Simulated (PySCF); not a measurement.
An unknown gives this computed stick spectrum. Computed with TDDFT wB97X-D/def2-SVPD, vertical, gas phase, core orbitals frozen in the response in PySCF. Geometries: GFN2-xTB, one conformer each.

```
state  E (eV)       f  main configurations (H = HOMO, L = LUMO)
   S1    5.20  0.0001                     H→L (72%), H-1→L (8%)
   S2    5.25  0.0030                               H-1→L (80%)
   S3    6.19  0.0014                  H→L+1 (55%), H→L+2 (26%)
   S4    6.33   0.027                             H-1→L+1 (87%)
   S5    6.76   0.026     H→L+2 (34%), H→L+3 (22%), H→L+1 (22%)
   S6    6.89  0.0074                               H-2→L (76%)
   S7    6.94  0.0042              H-1→L+3 (44%), H-1→L+2 (35%)
   S8    7.04   0.015     H→L+3 (34%), H→L+2 (23%), H→L+7 (15%)
```

Task: Which candidate is it? All have the formula C4H7NS2Si.
A. `CSS/C=C\[SiH2]C#N`
B. `[SiH3]NC1=CSC=C1S`
C. `N#C[C@H]1S[Si@H](C)SC1`
D. `CSS/C=C/[SiH2]C#N`
E. `N#C[C@@H]1S[C@@H]1CS[SiH3]`

Result: C. Its S1, at 5.20 eV, is the highest among the candidates; the nearest of the others has S1 at 4.94 eV. S1 is HOMO→LUMO (72%), HOMO-1→LUMO (8%). Löwdin shares by element: HOMO sulfur 70% or more, carbon 10% or more, silicon 8%; LUMO sulfur 50%, silicon 14%, carbon 11% or more (atoms not listed hold the other 26%). At the same level the other candidates give, for their lowest levels:
- `N#C[C@@H]1S[C@@H]1CS[SiH3]`: 4.53 eV (f 0.001); 5.65 eV (f 0.003); 5.79 eV (f 0.010); 6.22 eV (f 0.017); 6.44 eV (f 0.021); T1 4.10 eV; HOMO -8.89, LUMO 0.39 eV
- `CSS/C=C/[SiH2]C#N`: 4.82 eV (f 0.002); 4.94 eV (f 0.004); 5.37 eV (f 0.390); 5.80 eV (f 0.002); 6.36 eV (f 0.004); T1 3.77 eV; HOMO -8.86, LUMO 0.43 eV
- `[SiH3]Nc1cscc1S`: 4.94 eV (f 0.046); 5.00 eV (f 0.103); 5.29 eV (f 0.005); 5.42 eV (f 0.049); 5.58 eV (f 0.010); T1 3.62 eV; HOMO -7.72, LUMO 1.25 eV
- `CSS/C=C\[SiH2]C#N`: 4.53 eV (f 0.014); 4.72 eV (f 0.010); 5.39 eV (f 0.138); 5.71 eV (f 0.009); 6.26 eV (f 0.002); T1 3.66 eV; HOMO -8.83, LUMO 0.19 eV
Triplets come from the Tamm–Dancoff approximation.

Run times: 5 timed runs behind this (TDDFT wB97X-D/def2-SVPD; inputs of 15 atoms) took 89 s to 3.6 min of wall time each (median 2.7 min), on one thread of Arm Neoverse V2 or Intel Xeon at 2.5 GHz. The hosts were shared with other jobs, which can slow a run.
